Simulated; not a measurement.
Program: an electronic-structure code. Geometries: PBE0-D4/def2-TZVP. ΔE: electronic, gas phase. CCSD(T)/CBS is the MP2 limit (def2-TZVPP, def2-QZVPP) plus CCSD(T) − MP2 in def2-TZVPP, frozen cores. This one scheme is used for every species. DFT in def2-TZVPP. One conformer a species, not always the lowest.

`N=C(F)O[SiH3]` → `N=C(O)F` + `[SiH2]`  (silylene loss)

```tsv
level	ΔE (kJ/mol)
PBE-D4	290.8
r2SCAN-D4	316.2
CAM-B3LYP-D4	306.0
PBE-QIDH	312.2
```

Task: What does CCSD(T)/CBS give? (Estimate.)

Result: Computed: +301.0 kJ/mol. The listed levels differ from it by -10.2, 15.2, 5.0, 11.2 kJ/mol.

Task: What do rigid-rotor, harmonic-oscillator terms from PBE0-D4/def2-TZVP frequencies (298.15 K, 1 bar) make of the CCSD(T)/CBS value? (An estimate is asked.)

Result: The calculation gave: ΔZPE = -8.4 kJ/mol, ΔH = +296.3 kJ/mol, ΔS = 145 J/(mol·K), ΔG = +253.1 kJ/mol.

Largest T1 diagnostic among the species: 0.014.

From BLYP to BHLYP (50 % exact exchange), in def2-TZVPP and without D4, ΔE moves by +31.3 kJ/mol. The D4 term adds +12.1 kJ/mol with B3LYP and +6.5 kJ/mol with PBE0; it sums over pairs of atoms, weighted by their polarisabilities, and B3LYP, whose exchange is more repulsive, gets the larger term. Leaving LDA and LC-ωPBE aside and taking each functional with its dispersion term where it has one, the values, not all of them listed here, spread over 33.4 kJ/mol, from BLYP-D4 to r2SCAN0-D4. LDA lies +34.3 kJ/mol from PBE without D4.

B3LYP here is the variant with VWN-RPA as its local correlation; programs differ in this.

CCSD(T)/CBS has its own doubt, a few kJ/mol and more with outer-core shells, so smaller differences from it don't rank the levels.

Wall times of runs on species here (3 to 9 atoms): BLYP-D4/def2-TZVPP single point (3 runs), 0.25 to 4.6 s each; B3LYP-D4/def2-TZVPP single point (3 runs), 0.3 to 9.5 s each; LC-wPBE/def2-TZVPP single point (2 runs), 1.2 to 6 s each; PBE0-D4/def2-TZVP vibrational analysis (3 runs), 0.9 s to 3.4 min each. They ran on 2 threads of Arm Neoverse V2 or Intel Xeon Platinum 8488C (where recorded). Some hosts were shared, so the times are rough. The program was a development build.
